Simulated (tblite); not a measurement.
Compound: C₄H₆F₃NSi₂.
Atom-mapped SMILES: `[N:1]#[C:2]/[C:3]([SiH3:4])=[C:5](\[SiH2:6][F:7])[CH:8]([F:9])[F:10]` (hydrogens: H11, H12, H13 on Si4; H14, H15 on Si6; H16 on C8)

Computed geometry: GFN2-xTB, gas phase.

(1) What internal coordinates does the optimisation give?

Answers

(1) 
| bond | length (Å) |
| --- | --- |
| N1≡C2 | 1.148 |
| C2–C3 | 1.403 |
| C3–Si4 | 1.918 |
| C3=C5 | 1.344 |
| C5–Si6 | 1.893 |
| Si6–F7 | 1.614 |
| C5–C8 | 1.501 |
| C8–F9, C8–F10 | 1.361 |
| Si4–H11, Si4–H12, Si4–H13 | 1.460 |
| Si6–H14, Si6–H15 | 1.451 |
| C8–H16 | 1.098 |

Bonds in one row agree within 0.01 Å and their mean is given. A selection of angles:
| angle | degrees |
| --- | --- |
| N1–C2–C3 | 177.1 |
| C2–C3–Si4 | 114.2 |
| C2–C3–C5 | 119.0 |
| Si4–C3–C5 | 126.9 |
| C3–Si4–H11 | 108.2 |
| C3–Si4–H13 | 105.0 |
| H11–Si4–H12 | 114.4 |
| H11–Si4–H13 | 110.5 |
| C3–C5–Si6 | 123.6 |
| C3–C5–C8 | 119.2 |
| Si6–C5–C8 | 117.2 |
| C5–Si6–F7 | 104.4 |
| C5–Si6–H14 | 111.2 |
| F7–Si6–H14 | 105.5 |
| H14–Si6–H15 | 117.6 |
| C5–C8–F9 | 112.1 |
| C5–C8–F10 | 110.5 |
| C5–C8–H16 | 113.4 |
| F9–C8–F10 | 105.6 |
| F9–C8–H16 | 107.5 |

Dihedral angles: C2–C3–C5–Si6 2° (synperiplanar); C3–C5–Si6–F7 -163° (antiperiplanar); C3–C5–C8–F9 38° (synclinal). The mirror-image conformer, all signs reversed, is as good.

The 3 C–C bonds span 1.344 Å (C3=C5, drawn double) to 1.501 Å (C5–C8, drawn single), a spread of 0.157 Å. The C–Si distances run from 1.893 Å (C5–Si6, drawn single) to 1.918 Å (C3–Si4, drawn single), a spread of 0.025 Å. Si4 (SiH3 silicon) is distorted tetrahedral (angles from 105.0° to 114.4°). Of the pairs four or more bonds apart, Si4···F9 is among the closest relative to their van der Waals radii: 2.81 Å, 79 % of the sum of Bondi's values. Si6 (fluorine-bound silicon) is distorted tetrahedral (angles from 104.4° to 117.6°).

Point group: C1 (no symmetry element, even within 0.4 Å). Its GFN2-xTB frequencies are all real (lowest 32 cm⁻¹). The numbers are those of one conformer.

Wall times with 16 atoms in the input: GFN2-xTB harmonic vibrations run, 1.2 s; GFN2-xTB geometry optimisation, 1.4 s. They ran on one thread of Arm Neoverse N1. This isn't a like-for-like benchmark. The hosts were shared with other jobs.
